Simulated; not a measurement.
Reactions of C3H8AlN, SMILES `CC=[C](N)[AlH2]`.

Gas-phase electronic energies from the program, PBE0-D4/def2-TZVP geometries. CBS: MP2 limit from def2 TZ/QZ plus the TZ coupled-cluster correction, frozen cores. This one scheme is used for every species. Double bonds are as drawn, so ΔE can hold a change between cis and trans. Functionals use def2-TZVPP. Each species was taken in one conformer, which may not be the lowest.

| reaction | CCSD(T)/CBS(def2) (kcal/mol) |
| --- | --- |
| `C/C=[C](\N)[AlH2]` + HCl → `[AlH2][Cl]` + `C/C=C/N` | -37.6 |
| `C/C=[C](\N)[AlH2]` + `CCCS` → `CCC[S][AlH2]` + `C/C=C/N` | -25.4 |
| `C/C=[C](\N)[AlH2]` + `C[BH][AlH2]` → `C[BH][AlH][AlH2]` + `C/C=C/N` | 0.8 |
| `C/C=[C](\N)[AlH2]` + silanol → `[AlH2][O][SiH3]` + `C/C=C/N` | -36.7 |
| `C/C=[C](\N)[AlH2]` + `N[SiH2]NCO` → `N[SiH2]N[CH2][AlH2]` + `C/C=C(\N)O` | ? |
| `C/C=[C](\N)[AlH2]` + `N=C=CO` → `COC=C=N` + `C=[C](N)[AlH2]` | ? |
| `C/C=[C](\N)[AlH2]` + `N=C(N)O` → `N=C(O)[NH][AlH2]` + `C/C=C/N` | ? |
| `C/C=[C](\N)[AlH2]` + `O[SiH2]O[SiH](O)O` → `CO[SiH2]O[SiH](O)O` + `C=[C](N)[AlH2]` | 15.6 |
| `C/C=[C](\N)[AlH2]` + `BO` → `O[BH][AlH2]` + `C/C=C/N` | 12.8 |
| `C/C=[C](\N)[AlH2]` + H–F → `C/C=C(\N)F` + `[AlH3]` | 19.3 |

Task: Fill in the missing values. (Estimate.)

Result: the program gave: `C/C=[C](\N)[AlH2]` + `N[SiH2]NCO` → `N[SiH2]N[CH2][AlH2]` + `C/C=C(\N)O`: +6.6 kcal/mol; `C/C=[C](\N)[AlH2]` + `N=C=CO` → `COC=C=N` + `C=[C](N)[AlH2]`: +12.6 kcal/mol; `C/C=[C](\N)[AlH2]` + `N=C(N)O` → `N=C(O)[NH][AlH2]` + `C/C=C/N`: -23.9 kcal/mol.

Largest T1 diagnostic: 0.014, for `N=C=CO`.

Wall-clock times of runs on species here (2 to 15 atoms): PBE0-D4/def2-TZVPP single point (25 runs), 0.15 to 16 s each on 2 to 4 threads, plus one NVIDIA H100 GPU for 2 of the runs; CCSD(T)/def2-TZVPP single point (25 runs), 0.25 s to 15 min each on 2 to 4 threads, plus one NVIDIA H100 GPU for 2 of the runs. They ran on various AMD EPYC, Arm Neoverse and Intel Xeon processors (where recorded). Some hosts and some GPUs were shared, and the program was a development build.
